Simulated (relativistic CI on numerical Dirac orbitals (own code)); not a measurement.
One change at a time: Th LI

Base calculation: Dirac-Coulomb-Breit CI, separate exchange-only KLI orbitals for each configuration, model QED, unscaled Slater integrals.

CI space (outside the closed core [Ar] 3d10): 4s²4p⁶4d⁴, 4s²4p⁶4d³4f, 4s²4p⁵4d⁵, 4s²4p⁵4d⁴4f, 4s4p⁶4d⁵, 4s4p⁶4d⁴4f, 4s²4p⁶4d³5s, 4s²4p⁶4d²4f5s, 4s²4p⁶4d³5p, 4s²4p⁶4d³5d, 4s²4p⁵4d⁴5s, 4p⁶4d⁵4f, 4s²4p⁶4d³5f, 4s4p⁶4d³4f5s, 4s²4p⁶4d²5s5p, 4s²4p⁶4d³6s, 4s²4p⁶4d³6p, 4p⁶4d⁵5p, 4p⁶4d⁶, 4p⁵4d⁷, 4p⁵4d⁶4f, 4s²4p⁶4d²5s², 4s²4p⁶4d4f5s², 4s²4p⁵4d²4f5s², 4s4p⁶4d²4f5s². Double excitations out of closed p, d and f shells are left out; levels of such configurations are missing from the list, as are those of other unlisted configurations, and high levels can miss mixing partners. These lack a partner that the ground configuration has and come out too high: 4s²4p⁵4d⁴5s.

Variants: (1) P86 correlation estimate; (2) Breit term removed. Shifts of the energy above 4s²4p⁶4d⁴ ³P0, in cm⁻¹, for the lowest level and the first level of each name with at least 55 % of one term (blank where a level changes its place among those of its configuration and J or its character, or is not in the variant):

```tsv
Level	Base	Δ(1)	Δ(2)
4s²4p⁶4d⁴ ³P0	0	0	0
4s²4p⁶4d⁴ ⁵D1	373806	+9	+7694
4s²4p⁶4d⁴ ⁵D0	788665	+7	+14894
4s²4p⁶4d⁴ ³H5	825820	+23	+18703
4s²4p⁶4d⁴ ³G5	1252465	+21	+26217
4s²4p⁶4d⁴ ³P1	1365399	-4	+22287
4s²4p⁶4d⁴ ¹G4	1370065	-3	+24662
```

At this charge energies of transitions that change n are usually good to better than 1 %, and those within a shell (Δn = 0) to a few per cent.

Ionisation energy from the two ground configurations alone: base 2863.91 eV; P86 correlation estimate 2866.05 eV; Breit term removed 2866.53 eV. The NIST ASD value (theoretical) is 2864 eV.

LS names give the leading component of a level, which can be under half, so a name can repeat, a term be missing and a line seem to break the LS rules.

Cost: 3 timed runs behind this took 11 to 13 s of wall time each, on one thread of Intel Xeon Platinum 8375C (Ice Lake). The hosts were shared, so the times are rough.
